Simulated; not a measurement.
Results of a calculation; reference values are marked as such.
Orbital eigenvalues (eV) of neutral lawrencium, [Rn] 5f14 7s2 7p1, at several levels of relativity; Dirac values are averaged over j with weights 2j + 1. Spin-unpolarised spherical Kohn-Sham, PBE, point nucleus unless stated (finite: rms radius 5.9465 fm), a radial shooting solver on a logarithmic mesh with Libxc functionals. A level marked "c x" has the speed of light scaled by that factor and shares open shells by 2j + 1; other Dirac levels either fill j = l - 1/2 first or share by 2j + 1.

\begin{tabular}{lrrrrr}
shell & non-rel. & scalar-rel. & scalar-rel., finite nucleus & Dirac, 2j+1 shares & change of magnitude, last against first (%) \\ \hline
4s & -1569.9 & -2138.5 & -2130.6 & -2126.4 & +35.44 \\
4p & -1413.6 & -1579.9 & -1580.3 & -1621.0 & +14.68 \\
4d & -1120.4 & -1115.6 & -1115.9 & -1110.1 & -0.92 \\
4f & -709.19 & -655.19 & -655.41 & -650.80 & -8.23 \\
5s & -346.76 & -502.28 & -500.07 & -499.03 & +43.91 \\
5p & -281.83 & -321.89 & -322.00 & -333.25 & +18.24 \\
5d & -165.82 & -160.60 & -160.69 & -159.55 & -3.78 \\
6s & -48.139 & -73.693 & -73.270 & -73.031 & +51.71 \\
6p & -30.172 & -32.350 & -32.392 & -34.412 & +14.06 \\
5f & -26.206 & -14.325 & -14.380 & -13.882 & -47.03 \\
7s & -5.0263 & -6.5744 & -6.5440 & -6.5245 & +29.81 \\
7p & -2.3023 & -1.8969 & -1.9046 & -2.0048 & -12.92 \\
\end{tabular}

Cost: 4 timed runs behind this needed 0.21 to 0.33 s of wall time each, on one thread (processor not recorded).
